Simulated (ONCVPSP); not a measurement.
Before and after: ONCV potential for Po

polonium (Po), optimised norm-conserving Vanderbilt (ONCV), made with ONCVPSP 4.0.1 (BLYP, scalar-relativistic). Core [Xe] 4f14, reference 5d10 6s2 6p4. Waves: 6s: rc 1.70 bohr, ncon 5, nbas 9, qcut 3 1/bohr, 2 projectors, debl 3 Ha; 6p: rc 2.10 bohr, ncon 4, nbas 7, qcut 3.6 1/bohr, 2 projectors, debl 3.7 Ha; 5d: rc 1.90 bohr, ncon 5, nbas 10, qcut 7.2 1/bohr, 2 projectors, debl 3.7 Ha. Local part: polynomial inside 1.60 bohr (lpopt 5, dvloc0 -1 Ha). Core correction: Teter function, fcfact 4, rcfact 1.3.

Change: p: qcut 5.2.

Cutoffs: the cutoffs (Ha) at which the residual kinetic energy of the hardest occupied pseudo-wave falls to 1 and 0.1 mHa per electron; they do not see the model core or the augmentation charge, which bear on the density cutoff. Errors are all-electron minus pseudo energies relative to the spin-unpolarised reference configuration.

What does the change do?

The potential gets neither clearly harder nor softer (41 Ha and 76 Ha → 41 Ha and 76 Ha); the errors of the 4 common tests hardly move; neither file shows a bound ghost.

```tsv
quantity	base	changed
cutoff, loose	41 Ha	41 Ha
cutoff, tight	76 Ha	76 Ha
loose cutoff by channel	s 41 Ha, p 6.6 Ha, d 23 Ha	s 41 Ha, p 6.9 Ha, d 23 Ha
bound ghosts	none	none
GHOST(+) flags under 300 eV	s at 13.4 eV, p at 85.0 eV	s at 13.4 eV, p at 80.3 eV
error for 5d10 6s2 6p3, meV [ΔE 9.08 eV]	-3.4	-3.5
error for 5d10 6s2 6p2, meV [ΔE 25.99 eV]	-6.9	-7.2
error for 5d10 6s2 6p1, meV [ΔE 51.49 eV]	-7.5	-8.1
error for 5d10 6s1 6p4, meV [ΔE 21.25 eV]	-6.3	-7.1
s: phases at 1.72 bohr within 0.05 rad from the reference energy up to (Ha; the scan ends near 5)	0.4	0.4
p: phases at 2.13 bohr within 0.05 rad from the reference energy up to (Ha; the scan ends near 5)	3.1	n/a
d: phases at 1.93 bohr within 0.05 rad from the reference energy up to (Ha; the scan ends near 5)	to the end of the scan	to the end of the scan
rms error of d²Exc/dni dnj with the model core, mHa	1.68	1.68
```

The phases are scanned on a grid, which can step over a narrow ghost, so a range of agreement may be shorter than given.

Time and hardware: of two timed runs behind this, the shorter took 4.2 s of wall time and the longer 4.3 s, on one thread (processor not recorded).
